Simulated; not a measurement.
The numbers below are computed, except where a source is named.
Ionisation of the bohrium ion Bh3+, [Rn] 5f14 6d4, to Bh4+, [Rn] 5f14 6d3, under several functionals. Dirac Kohn-Sham, spin-unpolarised, spherical densities, finite nucleus; open shells fill j = l - 1/2 first; a radial shooting solver on a logarithmic mesh with Libxc functionals.

| functional | E(Bh3+) (hartree) | Exc (hartree) | IE (eV) | -e(HOMO) (eV) | <r> HOMO (bohr) | IE error (eV) |
|---|---|---|---|---|---|---|
| LDA (Slater exchange, Perdew-Zunger correlation) | -41770.8162 | -619.6969 | 37.631 | 31.879 | 1.858 | +0.331 |
| revPBE | -41791.6449 | -640.7114 | 37.122 | 31.390 | 1.857 | -0.178 |
| XLYP | -41794.3153 | -643.3827 | 37.205 | 31.463 | 1.870 | -0.095 |
| BP86 | -41794.4762 | -643.5629 | 37.375 | 31.644 | 1.856 | +0.075 |
| B86b exchange with PBE correlation | -41793.2106 | -642.2877 | 37.255 | 31.518 | 1.859 | -0.045 |

NIST Atomic Spectra Database: 37.3 eV (semi-empirical). Closest: B86b exchange with PBE correlation. The Delta-SCF values span 0.51 eV, the total energies 23.66 hartree. The highest occupied level is 6d3/2. Spin polarisation and multiplet splitting are left out, so open shells lie too high by an amount that depends on their filling.

Beside tabulated values, note that spin-unpolarised runs miss the spin-polarisation part of the exchange energy of open shells.

Run times: 10 timed runs behind this took 0.24 to 0.3 s of wall time each (median 0.28 s), on one thread (processor not recorded).
